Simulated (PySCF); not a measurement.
Computed structure and properties of [Eu(MeCN)]2+

System: [Eu(MeCN)]2+ (singlet in the valence; each metal's 4f electrons, 7 of them, lie in its core potential, out of spins and levels); start: template (C3v). Method: PySCF 2.14.0, RKS B3LYP, Eu lcecp-0-SVP with ECP53, N def2-SVP, C def2-SVP, H def2-SVP; non-relativistic Hamiltonian with scalar-relativistic core potentials where named; density fitting; no spin-orbit coupling.

Input of the relaxation:

```python
mol = gto.M(atom='''
Eu     0.00001     0.00000    -0.85258
N     -0.00003    -0.00000     1.85242
C     -0.00005    -0.00000     3.01242
C     -0.00007    -0.00000     4.47242
H     -1.02775     0.00001     4.83570
H      0.51376    -0.89000     4.83572
H      0.51377     0.88999     4.83572''',
    basis={'Eu': 'lcecp-0-SVP', 'N': 'def2-SVP', 'C': 'def2-SVP', 'H': 'def2-SVP'},
    ecp={'Eu': 'lcecp-0-SVP'},
    charge=2, spin=0)
mf = dft.RKS(mol, xc='B3LYP')
mf.grids.atom_grid = (50, 194)  # f atoms: unpruned, at least (60, 302)
mf = mf.density_fit()  # fitting sets: Eu AutoAux, N def2-universal-JKFIT, C def2-universal-JKFIT, H def2-universal-JKFIT
mf.conv_tol = 1e-08; mf.max_cycle = 55
mf.kernel(dm0)  # dm0: converged density of the start geometry
# quasi-Newton relaxation in Cartesian coordinates to a largest gradient under 0.00045 Eh/bohr, steps kept in the point group
```

Run from Python with OMP_NUM_THREADS=2; the lines above give its settings. Where DIIS fails, smearing, a level shift and second-order steps follow.
It took 16 s on 2 threads of Arm Neoverse V1 (shared host), from the converged density of the start.

Course of the relaxation:

```
step  energy above end (eV)  largest force component within the symmetry (eV/Å)
   0                 0.1701                                               1.336
   1                 0.0948                                               0.903
   2                 0.0124                                               0.752
   3                 0.0016                                               0.469
   4                 0.0000                                               0.025
   5                 0.0000                                               0.024
   6                 0.0000                                               0.000
```

Relaxed geometry (C3v):

```xyz
7

Eu    0.0000    0.0000   -0.6362
N     0.0000    0.0000    1.8200
C    -0.0001    0.0000    2.9850
C    -0.0001    0.0000    4.4278
H    -1.0398    0.0000    4.7984
H     0.5198   -0.9004    4.7984
H     0.5198    0.9004    4.7984
```

```json
{"contact": "Eu1–N2 (MeCN)", "Å": "2.456"}
```

On the finer grid (75, 302):

- HOMO: not given (4f levels lie in the core)
- LUMO: not given (4f levels lie in the core)
- Dipole about the centre of mass: 2.04 D
- Set of Mulliken populations of Eu1 outside the core potential: s 2.06, p 6.04, d 0.18, f 0.01
- D3(BJ) dispersion energy (not in the energies): -0.225 eV

| atom | Mulliken (e) | Löwdin (e) | spin (e) |
| --- | --- | --- | --- |
| Eu1 | 1.71 | 1.61 | 0.00 |
| N2 | -0.19 | -0.15 | 0.00 |
| C3 | -0.01 | 0.24 | 0.00 |
| C4 | 0.05 | -0.03 | 0.00 |
| H5 | 0.15 | 0.11 | 0.00 |
| H6 | 0.15 | 0.11 | 0.00 |
| H7 | 0.15 | 0.11 | 0.00 |

The 4f levels lie in the core potential and are missing. Their spin isn't counted.

On the grid (50, 194), as all that follows. Harmonic modes: a minimum; lowest 115 cm⁻¹ (negative: unstable), highest 3125 cm⁻¹, zero-point energy 1.245 eV.

Taking off one MeCN (charge 0, singlet; the rest: singlet) in vacuum, both parts rigid, costs 3.12 eV; the small basis without counterpoise inflates it. Parting with an electron moved from the ligand to the metal can be far cheaper, even downhill.

Rigid scan of MeCN along the line from its metal, all other atoms held (where the atom bridges, its other bond changes as well):

distance to N2 (Å), energy (eV) and a bar:
```
     2.16      0.488 ##############################
     2.26      0.188 ############
     2.36      0.041 ###
     2.46      0.000 
     2.56      0.031 ##
     2.66      0.110 #######
     2.86      0.343 #####################
```

One start shape was tried, so this needn't be the lowest isomer.

An lcecp potential fixes the number of 4f electrons, so in runs with it no electron can move into or out of that shell.
